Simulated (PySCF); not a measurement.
# Deuteron quadrupole couplings in `C=C/C([SiH3])=P\C(F)=C(F)F`

C₅H₆F₃PSi.
Z-matrix (Å and degrees, GFN2-xTB geometry), rows numbered from 1:
```
C 
C   1  1.3337
C   2  1.4360  1  124.16
Si  3  1.9011  2  120.95  1    -9.52
P   3  1.6957  2  124.78  1   171.33
C   5  1.8526  3  102.61  2    -4.48
F   6  1.3486  5  118.55  3   -61.93
C   6  1.3285  5  121.69  3   126.15
F   8  1.3294  6  121.37  5    -7.72
F   8  1.3244  6  127.75  5   174.87
H   1  1.0769  2  122.01  3    -0.93
H   1  1.0765  2  121.30  3  -179.99
H   2  1.0840  1  118.27  3  -179.79
H   4  1.4660  3  109.45  2    66.86
H   4  1.4621  3  107.38  2  -173.39
H   4  1.4651  3  108.73  2   -53.11
```

Level: PBE0/pcSseg-1 (PySCF, non-relativistic); Q(2H) = 0.00286 b; rigid geometry, the same for H and D, with no vibrational averaging.

Question: Rank these positions by the coupling χzz of a deuteron there, largest first.
A. H13 (vinylic hydrogen)
B. H12 (vinylic hydrogen)
C. H14 (Si–H hydrogen)

Answer: B (226 kHz), A (211 kHz), C (108 kHz).

Q: Tabulate Vzz, the asymmetry η and χzz = 234.96 MHz × Q × Vzz for every hydrogen position.

A: 
```
atom  bonded to  bond length (Å)  Vzz (au)     η  χzz (kHz)
 H11         C1            1.077    0.3338  0.07        224
 H12         C1            1.077    0.3356  0.04        226
 H13         C2            1.084    0.3143  0.08        211
 H14        Si4            1.466    0.1605  0.01        108
 H15        Si4            1.462    0.1616  0.03        109
 H16        Si4            1.465    0.1611  0.01        108
```

Q: Average by the element that carries the hydrogen.

A: on C: 220 kHz over 3 positions, mean bond length 1.079 Å; on Si: 108 kHz over 3 positions, mean bond length 1.464 Å.

One conformer (not necessarily the lowest) at the GFN2-xTB geometry, without solvent, vibrations or thermal averaging. GFN2-xTB bond lengths can be off by several hundredths of an ångström, more for odd bonds, and the gradients follow them. A larger basis could move these couplings by a tenth or more.

Time and hardware: the PBE0/pcSseg-1 NMR shielding run behind this (16 atoms in its input) took 64 s (wall time) on one thread (processor not recorded).
